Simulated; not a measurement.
Isolated molecules relaxed with PBE0-D4/def2-TZVP; ΔE leaves out vibrations. CCSD(T)/CBS adds triple-zeta CCSD(T) − MP2 to the extrapolated MP2 energy (def2 sets, frozen cores). This one scheme is used for every species. DFT in def2-TZVPP. One conformer a species, not always the lowest.

`C[SiH2]N` + `BS` → `BS[SiH2]C` + NH₃  (ligand exchange at the Si–N bond)

```tsv
level	ΔE (kcal/mol)
r2SCANh-D4	-2.4
r2SCAN0	-2.0
CAM-B3LYP	0.8
CCSD(T)/def2-SVP	-1.0
```

Q: What does CCSD(T)/CBS give? (An estimate is asked.)

A: The calculation gave: -2.4 kcal/mol. The listed levels differ from it by 0.0, 0.4, 3.2, 1.4 kcal/mol.

Largest T1 diagnostic among the species: 0.015.

At CCSD(T), def2-SVP lies +1.4 kcal/mol from the extrapolated value and def2-TZVPP +0.7 kcal/mol. In def2-TZVPP, CCSD(T) changes the Hartree–Fock value by −2.8 kcal/mol (the triples alone add −0.7 kcal/mol) and MP2 changes it by −3.6 kcal/mol. Leaving LDA and LC-ωPBE aside and taking each functional with its dispersion term where it has one, the values, not all of them listed here, spread over 4.0 kcal/mol, from revPBE-D4 to CAM-B3LYP-D4. LDA lies +1.1 kcal/mol from PBE without D4.

CCSD(T)/CBS has its own doubt, a few kJ/mol and more with outer-core shells, so smaller differences from it don't rank the levels.

Wall-clock times of runs on species here (4 to 11 atoms): CCSD(T)/def2-SVP single point (4 runs), 0.3 to 3.5 s each; PBE0-D4/def2-TZVP vibrational analysis (4 runs), 7.5 s to 2.4 min each. They ran on 2 threads of AMD EPYC 7R13 or Intel Xeon Platinum 8581C (where recorded). Some hosts were shared, so the times are rough. The program was a development build.
